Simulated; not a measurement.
Molecule: C6H11, net charge 0, doublet state. It need not be the lowest isomer of its formula. SMILES: [CH2]C(=C)CCC
Coordinates optimised at B3LYP-D3(BJ)/def2-TZVP:
```xyz
17

C      2.6470    -0.0155    -0.5307
C      1.1603     0.3083    -0.6342
C      0.3246    -0.3979     0.4398
C     -1.1504    -0.0742     0.3338
C     -1.6521     1.0199     1.0164
C     -1.9567    -0.8568    -0.4738
H      3.0493     0.2872     0.4392
H      3.2209     0.4982    -1.3041
H      2.8249    -1.0881    -0.6409
H      0.7837     0.0231    -1.6206
H      1.0064     1.3879    -0.5499
H      0.4698    -1.4781     0.3536
H      0.6932    -0.1092     1.4277
H     -2.6936     1.3015     0.9337
H     -1.0205     1.6240     1.6536
H     -1.5626    -1.7164    -0.9989
H     -3.0073    -0.6318    -0.6017
```
Charge 0, spin multiplicity 2.

Computed values are from the program. Cores are frozen in the correlated levels unless marked. Open shells are spin-unrestricted. No spin-orbit coupling. Non-relativistic. CBS marks a two-point X^-3 extrapolation of the correlation energy; Hartree-Fock from the larger set. [CCSD(T)-MP2]/basis is that difference in the basis named.

The UHF reference is spin-contaminated (<S^2> 0.20 over the pure value in the largest basis). 

**Question.** What is the T1 diagnostic at CCSD/cc-pVTZ?

**Answer.** 0.021.

**Question.** What is the dipole moment at CCSD(T)/aug-cc-pVDZ?

**Answer.** 0.32 D.

**Question.** What is the atomisation energy De at RI-MP2/CBS(cc-pVTZ,cc-pVQZ)+[CCSD(T)-MP2]/cc-pVTZ?

**Answer.** 6899.2 kJ/mol.

**Question.** What is the total energy at RI-MP2/CBS(cc-pVTZ,cc-pVQZ)+[CCSD(T)-MP2]/cc-pVTZ?

**Answer.** -234.8753 Eh.
